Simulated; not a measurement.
C2H5BO2 (`C=COBO`). The species carries charge 0 and has multiplicity 1.

Z-matrix (Å, degrees):
```
C
C 1 1.324
H 1 1.081 2 119.4
H 1 1.083 2 122.2 3 179.6
O 2 1.358 1 125.7 3 -179.1
H 2 1.085 1 122.3 3 -1.5
B 5 1.362 2 123.8 1 -42.5
O 7 1.354 5 116.1 2 172.0
H 7 1.199 5 121.2 2 -9.2
H 8 0.958 7 112.6 5 177.4
```

Problem. What are the harmonic wavenumbers in cm⁻¹ at PBE0-D4/def2-TZVP (finite differences of forces, unscaled)? (Estimate.)

Solution. Computed: 126, 151, 226, 445, 556, 569, 736, 885, 910, 929, 997, 1012, 1077, 1174, 1288, 1358, 1424, 1465, 1715, 2604, 3178, 3195, 3275, 3922.

Problem. Is this a minimum?

Solution. Yes, all 24 modes are real.

Problem. Give the ideal-gas thermochemistry at 298.15 K and 1 bar (rigid rotor, harmonic oscillator; point group C1, symmetry number 1).

Solution. Zero-point energy 198.7 kJ/mol; H(298) − E = 216.2 kJ/mol; entropy 311.6 J/(mol·K), of which translation 162.2, rotation 105.6, vibration 43.8; G(298) − E = 123.3 kJ/mol.

Wall times of runs on this molecule (10 atoms): PBE0-D4/def2-TZVP relaxation, 33 s; PBE0-D4/def2-TZVP vibrational analysis, 2.6 min. They ran on 2 threads of Arm Neoverse V2. The hosts were shared, so the times are rough. The program was a development build.
